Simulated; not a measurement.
Q: These are the eigenvalues of the occupied orbitals of an atom or ion with whole-number occupations (eV). Calculated with a radial shooting solver on a logarithmic mesh with Libxc functionals: Dirac Kohn-Sham, PBE, spin-unpolarised, spherical densities, finite nucleus; Fermi nuclear charge, rms radius of each element as measured or else 0.836 A^(1/3) + 0.57 fm.

1s1/2: -157159.9
2s1/2: -30863.67
2p1/2: -29954.35
2p3/2: -22762.73
3s1/2: -8112.621
3p1/2: -7681.081
3p3/2: -5972.027
3d3/2: -5295.056
3d5/2: -4977.574
4s1/2: -2238.093
4p1/2: -2033.256
4p3/2: -1561.235
4d3/2: -1239.668
4d5/2: -1157.990
4f5/2: -734.3747
4f7/2: -711.1676
5s1/2: -558.9345
5p1/2: -471.8502
5p3/2: -345.4341
5d3/2: -218.2808
5d5/2: -199.8221
6s1/2: -115.2075
6p1/2: -87.8777
6p3/2: -66.7155
5f5/2: -57.4460
5f7/2: -54.4325

Which element is it, and in what charge state? The configuration may be excited. Open shells, if any, fill j = l - 1/2 first.

A: Z = 104, rutherfordium, charge +4: Rf4+ in [Rn] 5f14. The list shows which subshells hold electrons but not how many an open one holds; the 1s level, -5775.5 hartree, gives Z - s = 107.5 by -(Z - s)^2/2, which with screening and relativity narrows Z to a few neighbours, and the depths of the outer levels then fix element, charge and occupations together.

Run time: the run behind this took 0.19 s on one thread (processor not recorded).
